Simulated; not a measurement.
Values are calculated unless marked as measured or tabulated.
Coulomb parameter of the 6d shell of neutral bohrium in the model configuration [Rn] 5f14 6d6 7s1, as a second difference U = [E(n + 0.25) + E(n - 0.25) - 2 E(n)] / (0.25)^2 with all orbitals relaxed. "Bare": the charge of the atom changes with n. "Screened": the 7s shell takes up the change at fixed total charge, which measures U(6d,6d) + U(7s,7s) - 2 U(6d,7s). Level of theory: scalar-relativistic Kohn-Sham, PBE, spin-unpolarised, spherical densities, finite nucleus; Fermi nuclear charge, rms radius 5.97 fm (estimated from 0.836 A^(1/3) + 0.57 fm) (a radial shooting solver on a logarithmic mesh with Libxc functionals).

case                      configuration  E - E(n) (eV)
start                 [Rn] 5f14 6d6 7s1          0.000
bare +0.25         [Rn] 5f14 6d6.25 7s1         -0.721
bare -0.25         [Rn] 5f14 6d5.75 7s1          1.177
screened +0.25  [Rn] 5f14 6d6.25 7s0.75          0.787
screened -0.25  [Rn] 5f14 6d5.75 7s1.25         -0.772

U(bare) = 7.292 eV, U(screened by 7s) = 0.249 eV, against the Slater integral F0(6d,6d) = 10.924 eV with frozen orbitals. The step up makes a negative ion, whose loosely bound charge lowers the bare value.

Cost: 5 timed runs behind this took 0.19 to 0.2 s of wall time each (median 0.19 s), on one thread (processor not recorded).
